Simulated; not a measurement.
The numbers below are computed, except where a source is named.
Species: Mn3+. Configuration: [Ar] 3d4 (the NIST ground configuration). Code: a radial shooting solver on a logarithmic mesh with Libxc functionals. Model: Dirac Kohn-Sham, PBE, spin-unpolarised, spherical densities, point nucleus; open shells are shared between the two j in proportion to 2j + 1; speed of light set to 685.18 atomic units (5 times the physical value, a model run).

Spin-orbit splittings of the eigenvalues, e(l+1/2) - e(l-1/2), with zeta = 2 splitting/(2l+1) and mean radii in bohr:

\begin{tabular}{lrrrrr}
shell & occ. & splitting (eV) & zeta (eV) & <r> j=l-1/2 & <r> j=l+1/2 \\ \hline
2p & 6 & 0.4098 & 0.2732 & 0.2481 & 0.2482 \\
3p & 6 & 0.05125 & 0.03417 & 0.8915 & 0.8918 \\
3d & 4 & 0.005708 & 0.002283 & 1.041 & 1.041 \\
\end{tabular}

Run time: the run behind this took 0.12 s (wall time) on one thread (processor not recorded).
